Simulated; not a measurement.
`C=[C](F)[GaH][AlH2]` + NH₃ → `[NH2][GaH][AlH2]` + `C=CF` at 298.15 K and 1 bar (ligand exchange at a Ga–C bond).

Program: an electronic-structure code. Geometries: PBE0-D4/def2-TZVP. ΔE: electronic, gas phase. CBS: MP2 limit from def2 TZ/QZ plus the TZ coupled-cluster correction, frozen cores. This one scheme is used for every species. For Ga outer-core shells are correlated without core-valence functions, which leaves a few kJ/mol of doubt a bond. Scalar relativity is left out up to krypton. One conformer a species, not always the lowest.

```csv
species,CCSD(T)/CBS energy (Eh),H − E (kJ/mol),S (J/(mol·K))
`C=[C](F)[GaH][AlH2]`,-2344.79858,166.2,385.9
NH₃,-56.50880,100.5,192.4
`[NH2][GaH][AlH2]`,-2223.66218,139.7,340.9
`C=CF`,-177.66469,127.2,252.2
```

H − E and S are ideal-gas, rigid-rotor, harmonic terms from PBE0-D4/def2-TZVP, for one conformer and one mirror image of each species. 1 Eh = 2625.50 kJ/mol, R = 8.31446 J/(mol·K).

By hand: ΔE, ΔH, ΔS and ΔG.

ΔE = (-2223.66218) + (-177.66469) − (-2344.79858) − (-56.50880) = -0.01949 Eh = -51.2 kJ/mol. Δ(H − E) = 139.7 + 127.2 − 166.2 − 100.5 = 0.2, so ΔH = -51.0 kJ/mol. ΔS = 340.9 + 252.2 − 385.9 − 192.4 = 14.8 J/(mol·K). ΔG = -51.0 − 298.15 × (14.8)/1000 = -55.4 kJ/mol.

By hand: the equilibrium constant, and the temperature at which ΔG would vanish if ΔH and ΔS stayed fixed.

log₁₀ K = −ΔG/(RT ln 10) = 9.7. ΔH and −TΔS have one sign here, so there is no such temperature.

The number of gas molecules stays the same, so ΔS is small and ΔH decides. A doubt of 5 kJ/mol in ΔE shifts log₁₀ K by 0.9 here. Other conformers and mirror images would add mixing entropy, several J/(mol·K) or more a flexible species. Modes under 60 cm⁻¹, often nearly free rotors, make the harmonic entropy too high. These are equilibria of isolated gas molecules and say nothing of rates. Largest T1 diagnostic: 0.015 (customary marks: 0.02 for closed shells, 0.045 for open ones).

Wall times of runs on species here (4 to 10 atoms): PBE0-D4/def2-TZVP relaxation (4 runs), 2.4 s to 2.4 min each; PBE0-D4/def2-TZVP vibrational analysis (4 runs), 7.5 s to 4.3 min each. They ran on 2 to 4 threads of AMD EPYC 7R13 or Arm Neoverse V1 (where recorded). Some hosts were shared, and the program was a development build.
